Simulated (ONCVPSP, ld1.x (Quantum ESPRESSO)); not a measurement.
# Pseudopotentials across the periodic table

Generated with ld1.x 7.5 (TM, RRKJ, ultrasoft, PAW), atompaw 4.2 or ONCVPSP 4.0.1. The cutoff is in Ry: for ld1.x and atompaw files where the sum of valence levels is converged to 10 mRy in a Bessel basis, for ONCV files where the hardest occupied wave has 1 mHa per electron of residual kinetic energy. The error is the largest all-electron minus pseudo excitation energy over each file’s own four to seven test configurations (ionisations up to +4, promotions, holes and added fractions of an electron), all of which were solved. The labels leave out finer settings (local radius, basis sizes, second energies), which also bear on the numbers. Spin-polarised tests are not counted. The rows are a selection from randomly drawn settings: files with unsolved tests, undetermined cutoffs or missed reference levels are left out.

| element | potential | cutoff (Ry) | largest error (meV) | bound ghosts |
| --- | --- | --- | --- | --- |
| Ca | ONCV, PBE, scalar-relativistic, rc 1.65/1.30/1.30 (spd), local d, core correction no, reference 3s2 3p6 4s2, qcut 7.4/7/7.5, projectors 2/2/0 | 37 | -0.9 | none |
| Fe | ONCV, PBE, scalar-relativistic, rc 2.25/2.20/1.45 (spd), local smoothed, core correction yes, reference 3d6 4s1 4p1, qcut 3.7/3.1/9.5, projectors 2/1/3 | 76 | -441 | none |
| Cu | ONCV, PBE, scalar-relativistic, rc 1.15/0.80/1.10 (spd), local smoothed, core correction no, reference 3s2 3p6 3d10 4s0.75, qcut 10.6/9.7/14.3, projectors 2/2/2 | 161 | +6.4 | none |
| Pd | ONCV, LDA (Perdew-Zunger), scalar-relativistic, rc 1.45/1.45/1.60 (spd), local smoothed, core correction yes, reference 4s2 4p6 4d8, qcut 7.1/9.8/9.2, projectors 2/2/2 | 59 | +3.9 | none |
| Ag | RRKJ, PBE, scalar-relativistic, rc 0.95/1.45/1.45 (spd), local s, core correction yes, reference 4s2 4p6 4d8 5s0 5p0 | 140 | +190 | none |
| Ra | ONCV, PBE, fully relativistic, rc 3.20/2.30/2.30 (spd), local d, core correction no, reference 6s2 6p6 7s1.5, qcut 3.1/3.4/4.1, projectors 2/1/0 | 25 | +33 | none |

Task: Fill in the row for Ru: ONCV, PBE, scalar-relativistic, rc 1.60/1.30/1.85/1.30 (spdf), local f, core correction yes, reference 4s2 4p6 4d7 5s1, qcut 7.7/5.5/9.8/8.5, projectors 3/2/2/0.

Result: cutoff 125 Ry, largest error -168 meV, bound ghosts: none.

Task: Fill in the row for Ag: ONCV, LDA (Perdew-Wang 92), scalar-relativistic, rc 1.50/1.65/1.15 (spd), local smoothed, core correction no, reference 4s2 4p6 4d10 5s1, qcut 6.6/8.5/8.1, projectors 2/1/1.

Result: cutoff 68 Ry, largest error +5.1 meV, bound ghosts: none.

Task: Fill in the row for F: TM, PBE, scalar-relativistic, rc 0.85/1.30/1.00 (spd), local smoothed, core correction yes, reference 2s2 2p4.

Result: cutoff 140 Ry, largest error +377 meV, bound ghosts: none.

Timing: 9 timed runs behind this took 1.7 to 4.9 s of wall time each (median 3.4 s), on one thread (processor not recorded).
